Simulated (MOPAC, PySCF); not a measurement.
Positional isomers: styrene trifluoromethyl. Gas-phase values, no solvent. One relaxed conformer stands for each flexible species; it need not be the lowest. Strings in code marks are SMILES.

Quantity: electronic energy of isomers of C9H7F3 relative to `FC(F)(F)/C=C/c1ccccc1` (C–C–C–C torsion 180°), in eV. Semi-empirical values (MOPAC) are differences of heats of formation.

Level 1: B3LYP/3-21G // PBE0-D3(BJ)/def2-SVP (PySCF)
Level 2: BP86/6-31G* // PBE0-D3(BJ)/def2-SVP (PySCF)
Level 3: PBE/6-31G* // PBE0-D3(BJ)/def2-SVP (PySCF)
Level 4: PM7 // PBE0-D3(BJ)/def2-SVP (MOPAC)

| species | level 1 | level 2 | level 3 | level 4 |
|---|---|---|---|---|
| `C=Cc1ccc(C(F)(F)F)cc1` (C–C–C–C torsion 179°) | -0.002 | 0.056 | 0.049 | 0.036 |
| `FC(F)(F)/C=C\c1ccccc1` (C–C–C–C torsion 152°) | 0.107 | 0.179 | 0.161 | 0.110 |
| `C=Cc1ccccc1C(F)(F)F` (C–C–C–C torsion 27°) | -0.014 | 0.145 | 0.124 | 0.136 |
